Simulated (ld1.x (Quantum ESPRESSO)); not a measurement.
## LDA (PZ) RRKJ dataset for polonium (Po), fully relativistic all-electron reference.

Po (Z = 84), norm-conserving RRKJ (Kleinman–Bylander form), made with ld1.x (Quantum ESPRESSO) 7.5 (LDA (PZ), fully relativistic). Core [Xe] 4f14 5d10, reference 6s2 6p4. Waves: 6p (bound): rc 1.80 bohr; 6s (bound): rc 1.75 bohr. Local part: the s channel. Core correction: none. rho0 = 0.02.

Open shells are filled in proportion to 2j + 1 (rel_dist='average').

Calculated quality:

| Quantity | Value |
| --- | --- |
| Cutoffs needed | 35 Ry and 55 Ry (the cutoffs (Ry, on a coarse ladder) from which the occupation-weighted sum of valence levels, in a spherical-Bessel basis at the reference potential, stays within 10 and 1 mRy of its value at 400 Ry) |
| Ghost test | no extra level below or beside the all-electron valence levels (p1/2, p3/2, s, d, f tested) (spherical-Bessel basis up to 400 Ry, 20 bohr box) |
| Largest excitation error | +229 meV (all-electron minus pseudo) for 6s2 6p0, out of 7 test configurations |

Generation and tests took about 2.5 s on one core of a shared server CPU.
